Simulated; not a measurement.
Two members of one family (Series Nb(S)X3), computed with an electronic-structure code in the gas phase; def2 core potentials for Nb, no spin–orbit coupling. The two geometries come from different levels. Binding counts from free atoms in the multiplicity of their measured ground term, without zero-point energy. Names give formal oxidation states. A dash marks a value that wasn't run or was left out as unsound. The structures are stationary points that may keep the symmetry of their start. Remarks come from the PBE and PBE0 runs and from stability tests at other levels; not every state was tested. HOMO above LUMO (over both spins in singlets and doublets, within one spin in higher multiplets; at PBE or PBE0), or a gap under 0.15 eV within one spin, warns that the state may not be the lowest or that an electron is smeared out.

First: NbS(OH)3 (singlet, charge 0, PBE0-D4/def2-SVP geometry).

| atom | x (Å) | y (Å) | z (Å) |
| --- | --- | --- | --- |
| Nb1 | -0.027 | 0.040 | 0.012 |
| S2 | -1.184 | 1.779 | 0.528 |
| O3 | 1.805 | 0.421 | 0.192 |
| H4 | 2.306 | 1.198 | 0.456 |
| O5 | -0.383 | -0.455 | -1.767 |
| H6 | -0.951 | -0.107 | -2.460 |
| O7 | -0.477 | -1.384 | 1.152 |
| H8 | -1.089 | -1.490 | 1.887 |

```json
{"level": "PBE-D4/def2-SVP", "HOMO (eV)": "-6.39", "LUMO (eV)": "-2.09", "gap (eV)": "4.30", "vertical IE (eV)": "–", "vertical triplet (eV)": "–", "binding per atom (eV)": "4.56"}
{"level": "PBE-D4/def2-TZVP", "HOMO (eV)": "-6.50", "LUMO (eV)": "-2.34", "gap (eV)": "4.16", "vertical IE (eV)": "9.63", "vertical triplet (eV)": "3.93", "binding per atom (eV)": "4.51"}
{"level": "PBE-D4/def2-TZVPD", "HOMO (eV)": "-6.55", "LUMO (eV)": "-2.43", "gap (eV)": "4.12", "vertical IE (eV)": "–", "vertical triplet (eV)": "–", "binding per atom (eV)": "4.52"}
{"level": "PBE0-D4/def2-SVP", "HOMO (eV)": "-7.63", "LUMO (eV)": "-1.39", "gap (eV)": "6.25", "vertical IE (eV)": "–", "vertical triplet (eV)": "–", "binding per atom (eV)": "4.30"}
{"level": "PBE0-D4/def2-TZVP", "HOMO (eV)": "-7.69", "LUMO (eV)": "-1.59", "gap (eV)": "6.10", "vertical IE (eV)": "9.73", "vertical triplet (eV)": "3.63", "binding per atom (eV)": "4.27"}
```

Metal–donor distances: 1 × S 2.15 Å, 3 × O 1.88 Å.

Second: NbS(OMe)3 (singlet, charge 0, PBE-D4/def2-SVP geometry).

```xyz
17

Nb    0.0911    0.0422    0.0175
S     2.0376    0.9530    0.3782
O     0.3276   -1.8306   -0.0482
C     1.2007   -2.9270    0.0346
H     2.2485   -2.5903    0.1981
H     1.1603   -3.5197   -0.9061
H     0.9043   -3.5905    0.8757
O    -0.5620    0.6992   -1.6286
C    -0.3604    1.5183   -2.7516
H     0.6075    2.0622   -2.6785
H    -1.1819    2.2628   -2.8338
H    -0.3536    0.9046   -3.6783
O    -1.0527    0.5294    1.4404
C    -1.2267    1.2285    2.6451
H    -0.2834    1.7300    2.9541
H    -1.5381    0.5285    3.4513
H    -2.0188    1.9994    2.5302
```

Task: Estimate the same table for the second.

Result: 
```tsv
level	HOMO (eV)	LUMO (eV)	gap (eV)	vertical IE (eV)	vertical triplet (eV)	binding per atom (eV)
PBE-D4/def2-SVP	-6.05	-1.90	4.15	–	–	4.41
PBE-D4/def2-TZVP	-6.13	-2.09	4.04	8.81	3.78	4.35
PBE-D4/def2-TZVPD	-6.17	-2.14	4.03	–	–	4.35
PBE0-D4/def2-SVP	-7.25	-1.21	6.05	–	–	4.26
PBE0-D4/def2-TZVP	-7.30	-1.36	5.93	9.08	3.48	4.20
```

Metal–donor distances: 1 × S 2.18 Å, 3 × O 1.89 Å. Remarks: gap within one spin near zero at PBE or PBE0 (+1 doublet).

Wall time of the runs: PBE-D4/def2-SVP single point (2 runs, 8 to 17 atoms), 0.55 to 3.9 s each on 2 to 4 threads; PBE0-D4/def2-SVP single point (2 runs, 8 to 17 atoms), 0.65 to 6 s each on 2 to 4 threads; PBE-D4/def2-TZVPD single point (4 runs, 8 to 17 atoms), 1.3 to 20 s each on 2 to 4 threads, plus one NVIDIA H100 GPU for 2 of the runs; PBE-D4/def2-TZVP single point (6 runs, 8 to 17 atoms), 0.85 to 17 s each on 2 to 4 threads, plus one NVIDIA H100 GPU for 3 of the runs; PBE0-D4/def2-TZVP single point (6 runs, 8 to 17 atoms), 1.1 to 31 s each on 2 to 4 threads, plus one NVIDIA H100 GPU for 3 of the runs; PBE0-D4/def2-SVP relaxation (8 atoms), 10 s on 4 threads; PBE-D4/def2-SVP relaxation (17 atoms), 27 s on one NVIDIA H100 GPU, with 2 threads. They ran on 2 to 4 threads of AMD EPYC 7R13 or AMD EPYC 9R45, plus one NVIDIA H100 GPU for 9 of the runs. The times give a sense of scale, and aren't a controlled comparison. The hosts and some GPUs were shared, and the program was a development build.
